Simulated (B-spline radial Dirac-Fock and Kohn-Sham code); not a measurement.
# Core-level shifts of radium with charge state

These are calculated numbers from a radial atomic solver; the model is ΔSCF Dirac-Fock with Breit, self-energy and vacuum polarisation, finite nucleus, configuration average. Each ion is free and in its tabulated ground configuration. The model has no electron correlation.

Reference: Ra³³⁺, [Kr] 4d10 4f9, with L1 (2s) 20387.3 eV, L3 (2p3/2) 16593.6 eV, M3 (3p3/2) 4914.4 eV, M5 (3d5/2) 4235.1 eV, N1 (4s) 2263.4 eV, Kα1 (K-L3) 88476.5 eV, Kβ1 (K-M3) 100155.7 eV, Lℓ (L3-M1) 10638.6 eV. Shifts from it, in eV (a dash: the subshell is empty, belongs to an open shell averaged over j, or its hole state is left out as unreliable):

```
  ion  configuration  L1 (2s)  L3 (2p3/2)  M3 (3p3/2)  M5 (3d5/2)  N1 (4s)     Kα1    Kβ1      Lℓ
Ra³⁴⁺  [Kr] 4d10 4f8    +74.0       +74.0       +73.7       +73.9    +63.1   -1.62  -1.31   -0.21
Ra³⁵⁺  [Kr] 4d10 4f7   +149.5      +149.4      +148.7      +149.2   +127.1   -3.30  -2.54   -0.32
Ra³⁶⁺  [Kr] 4d10 4f6   +226.5      +226.4      +225.1      +225.9   +191.9   -5.02  -3.67   -0.31
Ra³⁷⁺  [Kr] 4d10 4f5   +305.0      +304.9      +302.8      +304.0   +257.6   -6.80  -4.70   -0.19
Ra³⁸⁺  [Kr] 4d10 4f4   +385.0      +384.8      +381.8      +383.4   +324.1   -8.63  -5.62   +0.06
Ra³⁹⁺  [Kr] 4d10 4f3   +466.5      +466.2      +462.2      +464.2   +391.5  -10.50  -6.41   +0.44
Ra⁴⁰⁺  [Kr] 4d10 4f2        ?           ?           ?           ?        ?       ?      ?       ?
Ra⁴¹⁺  [Kr] 4d10 4f1   +633.9      +633.5      +626.7      +629.8   +528.6  -14.41  -7.62   +1.64
Ra⁴²⁺      [Kr] 4d10   +719.8      +719.4      +711.0      +714.6   +598.4  -16.43  -8.01   +2.47
Ra⁴³⁺       [Kr] 4d9   +810.3      +810.0      +792.4           –   +664.8  -15.13  +2.41  +10.88
```

Question: Give the missing shifts for Ra⁴⁰⁺.

Answer: L1 (2s) +549.5, L3 (2p3/2) +549.2, M3 (3p3/2) +543.8, M5 (3d5/2) +546.3, N1 (4s) +459.7, Kα1 -12.43, Kβ1 -7.08, Lℓ +0.97 (eV).

Over this range L1 (2s) moves by +810.3 eV and Kα1 by -15.1 eV: a line is a difference of two levels that shift in the same direction.
